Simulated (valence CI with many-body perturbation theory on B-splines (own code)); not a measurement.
**Rf²³⁺: electric-dipole lines**

Computed by relativistic CI+MBPT: three valence electrons over a frozen Dirac-Fock core [Xe] 4f14 5d10, radial functions for each j: 8 s, 8 p, 9 d, 9 f, 6 g, 3 h, 2 i, with the one-electron correlation potential Σ1 (screened to all orders), the two-electron term Σ2, the three-electron term Σ3, Breit, model QED; selected single and double excitations, second order for the rest (own B-spline code, finite nucleus).

No measured spectrum was set against this ion. As an estimate, terms of the open shell hold to a few per cent of their energy, and close levels can change places; configurations with another count of f electrons can be misplaced by thousands of cm⁻¹. Core correlation moves these levels by up to 13000 cm⁻¹, and in measured spectra 5 to 20 % of such shifts remained as error; rates that hang on mixing are uncertain with them. The start configuration was taken from a lighter ion of the sequence.

Lines 101 to 150 of 224 in falling wavelength, among levels below 278990 cm⁻¹, chosen from the strongest by gf and those to the six lowest levels. Wavelengths and rates use the calculated energies, so an error of 2000 cm⁻¹ moves a line at 889.2 Å by 1.8 % and its rate by three times that or more. Electric multipoles are in the length gauge, E1 and E2 with the static RPA response of the core. Weak lines are less certain than strong ones. Lines between different terms over intervals too small for the method are left out, as are lines whose strength nearly cancels. Where a level lies close to another of its J and parity, the split of strength between their lines is uncertain. The highest levels of a list are the least certain.

Levels are named by their leading jj configuration (3d3/2^4 stands for four electrons in 3d with j = 3/2), which in mixed levels can hold well under half, so a name can repeat and another be missing. Letters in brackets count levels of one name in rising energy.

| λ vac (Å) | Upper | Lower | A (s⁻¹) | S (a.u.) |
| --- | --- | --- | --- | --- |
| 889.2 | (5f5/2^2 5f7/2) J=9/2 [b] | (5f5/2 5f7/2 6s) J=7/2 [a] | 4.90e+04 | 1.70e-04 |
| 887.1 | (5f5/2 5f7/2^2) J=9/2 [a] | (5f5/2 5f7/2 6s) J=7/2 [b] | 3.28e+04 | 1.13e-04 |
| 883.9 | (5f5/2 5f7/2^2) J=9/2 [b] | (5f5/2 5f7/2 6s) J=11/2 [b] | 3.91e+04 | 1.33e-04 |
| 883.9 | (5f5/2^2 5f7/2) J=11/2 [b] | (5f5/2 5f7/2 6s) J=11/2 [a] | 1.71e+05 | 6.99e-04 |
| 880.7 | (5f7/2^2 6s) J=7/2 | (5f7/2 6s^2) J=7/2 | 6.38e+04 | 1.72e-04 |
| 878.8 | (5f5/2^2 5f7/2) J=9/2 [b] | (5f5/2 5f7/2 6s) J=9/2 [a] | 6.64e+04 | 2.22e-04 |
| 877.4 | (5f5/2^2 5f7/2) J=3/2 [a] | (5f5/2^2 6s) J=5/2 | 6.60e+04 | 8.79e-05 |
| 877.3 | (5f5/2^2 5f7/2) J=5/2 [a] | (5f5/2^2 6s) J=5/2 | 2.99e+05 | 5.99e-04 |
| 867.0 | (5f7/2^3) J=15/2 | (5f7/2^2 6s) J=13/2 | 1.03e+05 | 5.30e-04 |
| 866.0 | (5f5/2 5f7/2^2) J=11/2 [b] | (5f5/2 5f7/2 6s) J=11/2 [b] | 1.28e+05 | 4.94e-04 |
| 862.7 | (5f5/2^2 5f7/2) J=7/2 [a] | (5f5/2^2 6s) J=5/2 | 5.08e+03 | 1.29e-05 |
| 857.2 | (5f5/2^3) J=5/2 | (5f5/2^2 6s) J=7/2 | 8.62e+03 | 1.61e-05 |
| 853.7 | (5f5/2 5f7/2^2) J=7/2 [a] | (5f5/2 5f7/2 6s) J=5/2 [a] | 2.01e+05 | 4.93e-04 |
| 852.7 | (5f5/2^2 5f7/2) J=9/2 [b] | (5f5/2 5f7/2 6s) J=11/2 [a] | 2.48e+05 | 7.60e-04 |
| 844.7 | (5f5/2^2 5f7/2) J=9/2 [a] | (5f5/2^2 6s) J=9/2 | 1.97e+04 | 5.86e-05 |
| 837.3 | (5f5/2 5f7/2^2) J=13/2 [b] | (5f5/2 5f7/2 6s) J=11/2 [b] | 6.72e+05 | 2.72e-03 |
| 834.9 | (5f7/2^3) J=9/2 | (5f7/2^2 6s) J=9/2 | 4.82e+05 | 1.38e-03 |
| 833.4 | (5f5/2^2 5f7/2) J=3/2 [a] | (5f5/2^2 6s) J=3/2 | 1.42e+04 | 1.62e-05 |
| 833.4 | (5f5/2^2 5f7/2) J=5/2 [a] | (5f5/2^2 6s) J=3/2 | 4.60e+04 | 7.89e-05 |
| 828.1 | (5f5/2 5f7/2^2) J=3/2 [a] | (5f5/2 5f7/2 6s) J=5/2 [a] | 9.35e+04 | 1.05e-04 |
| 826.9 | (5f5/2 5f7/2^2) J=5/2 [b] | (5f5/2 5f7/2 6s) J=3/2 [b] | 3.45e+05 | 5.78e-04 |
| 826.6 | (5f5/2 5f7/2^2) J=11/2 [a] | (5f5/2 5f7/2 6s) J=9/2 [b] | 8.31e+04 | 2.78e-04 |
| 813.0 | (5f5/2 5f7/2^2) J=9/2 [c] | (5f7/2^2 6s) J=7/2 | 1.57e+05 | 4.16e-04 |
| 807.5 | (5f5/2 5f7/2 6s) J=3/2 [a] | (5f5/2 6s^2) J=5/2 | 2.64e+05 | 2.74e-04 |
| 806.6 | (5f5/2 5f7/2 6s) J=5/2 [b] | (5f5/2 6s^2) J=5/2 | 1.39e+04 | 2.16e-05 |
| 806.0 | (5f7/2^3) J=11/2 | (5f7/2^2 6s) J=11/2 | 3.03e+05 | 9.41e-04 |
| 805.8 | (5f5/2^2 5f7/2) J=7/2 [b] | (5f5/2^2 6s) J=5/2 | 8.46e+04 | 1.75e-04 |
| 804.8 | (5f7/2^2 6s) J=5/2 | (5f7/2 6s^2) J=7/2 | 2.28e+05 | 3.52e-04 |
| 803.5 | (5f5/2 5f7/2^2) J=3/2 [b] | (5f5/2 5f7/2 6s) J=5/2 [b] | 3.63e+05 | 3.72e-04 |
| 798.6 | (5f5/2 5f7/2^2) J=5/2 [a] | (5f5/2 5f7/2 6s) J=7/2 [b] | 7.71e+04 | 1.16e-04 |
| 793.5 | (5f5/2 5f7/2^2) J=11/2 [b] | (5f5/2 5f7/2 6s) J=13/2 | 4.18e+04 | 1.24e-04 |
| 792.9 | (5f5/2 5f7/2^2) J=7/2 [a] | (5f5/2 5f7/2 6s) J=7/2 [a] | 5.96e+04 | 1.17e-04 |
| 792.8 | (5f5/2^2 5f7/2) J=9/2 [a] | (5f5/2^2 6s) J=7/2 | 2.31e+04 | 5.69e-05 |
| 792.1 | (5f5/2 5f7/2^2) J=7/2 [c] | (5f7/2^2 6s) J=9/2 | 6.29e+05 | 1.23e-03 |
| 784.7 | (5f5/2 5f7/2^2) J=5/2 [a] | (5f5/2 5f7/2 6s) J=5/2 [a] | 6.65e+04 | 9.52e-05 |
| 784.6 | (5f5/2 5f7/2^2) J=7/2 [a] | (5f5/2 5f7/2 6s) J=9/2 [a] | 6.64e+04 | 1.27e-04 |
| 779.7 | (5f5/2 5f7/2^2) J=9/2 [b] | (5f5/2 5f7/2 6s) J=7/2 [b] | 7.72e+04 | 1.81e-04 |
| 773.7 | (5f5/2 5f7/2^2) J=7/2 [b] | (5f5/2 5f7/2 6s) J=7/2 [b] | 8.23e+04 | 1.50e-04 |
| 768.5 | (5f5/2 5f7/2^2) J=5/2 [b] | (5f5/2 5f7/2 6s) J=3/2 [a] | 1.66e+05 | 2.22e-04 |
| 761.8 | (5f7/2^3) J=11/2 | (5f7/2^2 6s) J=13/2 | 3.66e+05 | 9.59e-04 |
| 760.6 | (5f5/2 5f7/2^2) J=7/2 [b] | (5f5/2 5f7/2 6s) J=5/2 [a] | 1.03e+05 | 1.79e-04 |
| 757.1 | (5f5/2 5f7/2^2) J=9/2 [b] | (5f5/2 5f7/2 6s) J=9/2 [b] | 3.81e+05 | 8.15e-04 |
| 756.1 | (5f5/2^2 5f7/2) J=3/2 [b] | (5f5/2^2 6s) J=5/2 | 7.78e+05 | 6.64e-04 |
| 754.1 | (5f5/2^2 5f7/2) J=5/2 [b] | (5f5/2^2 6s) J=5/2 | 1.67e+02 | 2.13e-07 |
| 752.7 | (5f5/2^2 5f7/2) J=5/2 [a] | (5f5/2^2 6s) J=7/2 | 1.15e+04 | 1.46e-05 |
| 751.6 | (5f5/2 5f7/2 6s) J=3/2 [b] | (5f5/2 6s^2) J=5/2 | 4.62e+05 | 3.87e-04 |
| 751.4 | (5f5/2 5f7/2^2) J=7/2 [b] | (5f5/2 5f7/2 6s) J=9/2 [b] | 3.56e+05 | 5.96e-04 |
| 751.2 | (5f5/2 5f7/2^2) J=9/2 [c] | (5f7/2^2 6s) J=9/2 | 7.08e+04 | 1.48e-04 |
| 744.2 | (5f5/2 5f7/2^2) J=1/2 | (5f5/2^2 6s) J=1/2 | 1.76e+06 | 7.16e-04 |
| 743.9 | (5f5/2 5f7/2^2) J=11/2 [b] | (5f5/2 5f7/2 6s) J=9/2 [b] | 4.66e+05 | 1.14e-03 |

The run behind this took 4 min (wall time) on one thread of Intel Xeon Platinum 8259CL (Skylake/Cascade Lake). The host was shared with other jobs, which can slow a run.
